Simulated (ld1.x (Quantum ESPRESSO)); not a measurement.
**U (Z = 92): PAW pseudisation with PBEsol, scalar-relativistic reference atom.**

ld1.x (Quantum ESPRESSO) 7.5 input, shortened:

```
&input
   title='U', zed=92., rel=1, dft='PBESOL', iswitch=3,
   config='[Rn] 5f3 6d1 7s2 7p0'
 /
 &inputp
   pseudotype=3, lpaw=.true., tm=.true., lloc=-1, rcloc=2.20,
   nlcc=.true., new_core_ps=.true.,
   which_augfun='BESSEL', rmatch_augfun=1.15
 /
8
6S  1  0   2.00   0.00  2.05  2.40  0.0
7S  2  0   2.00   0.00  2.05  2.40  0.0
6P  2  1   6.00   0.00  2.85  3.20  0.0
7P  3  1   0.00   0.00  2.85  3.20  0.0
6D  3  2   1.00   0.00  2.15  3.00  0.0
6D  3  2   0.00   0.95  2.15  3.00  0.0
5F  4  3   3.00   0.00  1.30  1.65  0.0
5F  4  3   0.00   0.10  1.30  1.65  0.0
 &test
   configts(1)='5f3 6s2 6p6 6d1 7s2 7p0'
 /
```

All-electron outer shells of the reference configuration (PBEsol, scalar-relativistic, ld1.x):

| shell | level (eV) | outermost node (bohr) | outermost maximum (bohr) |
| --- | --- | --- | --- |
| 5p | -207.13 | 0.41 | 0.71 |
| 5d | -98.94 | 0.43 | 0.80 |
| 6s | -47.92 | 0.78 | 1.35 |
| 6p | -23.26 | 0.89 | 1.61 |
| 7s | -4.27 | 1.75 | 3.46 |
| 5f | -3.36 | 0.44 | 1.07 |
| 6d | -2.35 | 1.07 | 2.41 |
| 7p | -1.13 | 2.22 | 4.91 |

Calculated quality:

```json
{"Configuration tests": "test run stopped at test 1 of 7 (negative rho)", "Lowest eigenvalue of the overlap operator": "-0.19 (p channel); it is negative, so in a basis up to 400 Ry S is not positive definite and the file is unfit for use"}
```

The ghost test of this file was not conclusive. Its overlap operator is not positive definite in a basis up to 400 Ry (lowest eigenvalue p -0.19), so the file is unfit for use: the generalised eigenproblem breaks down once the basis is large enough, and its test numbers describe a broken file.

Generation and tests took about 1.9 s on one core of a shared server CPU.
